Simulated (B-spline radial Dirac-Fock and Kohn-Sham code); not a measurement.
## The L2-M23M23 Auger spectrum of Bh³⁺

System: bohrium as Bh³⁺, [Rn] 5f14 6d4 (predicted ground configuration).

Input file task.json (cfg lists n, l and occupation; rrms is the nuclear radius in fm):

```json
{"items": [{
  "Z": 107,
  "q": 3,
  "cfg": [[1, 0, 2], [2, 0, 2], [2, 1, 6], [3, 0, 2], [3, 1, 6], [3, 2, 10], [4, 0, 2], [4, 1, 6], [4, 2, 10], [4, 3, 14], [5, 0, 2], [5, 1, 6], [5, 2, 10], [5, 3, 14], [6, 0, 2], [6, 1, 6], [6, 2, 4]],
  "A": 270,
  "rrms": 5.9733,
  "do": ["binding", "quiet", "double"]
}]}
```

Launch: `python xray_run.py task.json out`

Method: Dirac-Fock (average of configuration) total-energy differences with a finite nucleus, the Breit interaction including its frequency dependence, and self-energy and vacuum-polarisation corrections. Computed with a radial atomic solver. The two-hole levels come from diagonalising the Coulomb interaction among the jj configurations; intensities are independent-particle Coulomb rates. Kinetic energies are from the vacuum level. Correlation energy is missing from these numbers. Open outer shells are spectators and are not coupled to the holes.

```
kinetic energy (eV)  J  leading jj holes (weight)  leading LS term (weight)
            15507.0  0                M2M2 (1.00)                ³P0 (0.66)
            17525.6  2                M2M3 (1.00)                ¹D2 (0.67)
            17539.7  1                M2M3 (1.00)                ³P1 (1.00)
            19509.7  0                M3M3 (1.00)                ¹S0 (0.66)
            19539.3  2                M3M3 (1.00)                ³P2 (0.67)
```

The intensity is shared as follows: 17525.6 eV 45.3 %, 15507.0 eV 32.9 %, 17539.7 eV 21.0 %, 19509.7 eV 0.4 %, 19539.3 eV 0.4 %.

The strongest line, by its leading LS label ¹D2, lies at 17525.6 eV. The mean weight of the leading component is 1.00 in jj and 0.73 in LS coupling, so jj labels describe these levels better.
